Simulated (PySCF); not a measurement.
**Predicted spectroscopic data**

PySCF calculation with geometry: GFN2-xTB and PBE0/pcSseg-1 with gauge-including orbitals; one averaged value for each set of equivalent atoms, one conformer, no solvent, non-relativistic.

Chemical shifts δ = σref − σ; TMS for ¹H (31.72 ppm), ¹³C (186.93 ppm), all at this level. Splittings of carbon signals by F and P are missing where no couplings were computed. Where no couplings were computed, multiplicities follow the n + 1 count of equivalent neighbours, and m marks all less simple cases (inequivalent or close neighbours, rings, F or P nearby). Shifts are as computed. Against solution values, carbons near 30 ppm lie about +3 ppm off and those near 130 ppm about +5 ppm. Of 1211 compounds with measured shifts, 218 miss one by over three times the rms of a fit or turn the order of signals round; such compounds aren't used in these exercises.

Compound 1 (C₄H₅F). ¹H NMR (600 MHz, computed): δ 5.72 (m, 1H), 5.27 (m, 2H), 5.06 (m, 2H). ¹³C{¹H} NMR (computed): δ 221.0, 93.8, 85.8, 79.7. Structure: `C=C=CCF`.

Compound 2 (C₇H₉NOSi). ¹H NMR (600 MHz, computed): δ 7.34 (m, 1H), 6.33 (m, 1H), 6.09 (m, 1H), 5.37 (s, 1H), 4.04 (s, 3H), 1.23 (m, 1H), 1.11 (m, 1H). ¹³C{¹H} NMR (computed): δ 147.2, 137.7, 132.6, 123.9, 112.6, 53.5, 9.7. Structure: `C=CC1=C([Si@@H](C#N)OC)C1`.

Cost: of two timed runs behind this (PBE0/pcSseg-1 NMR shielding; inputs of 10 to 19 atoms), the shorter took 6.4 s of wall time and the longer 62 s, on one thread of Arm Neoverse V1. The hosts were shared with other jobs.
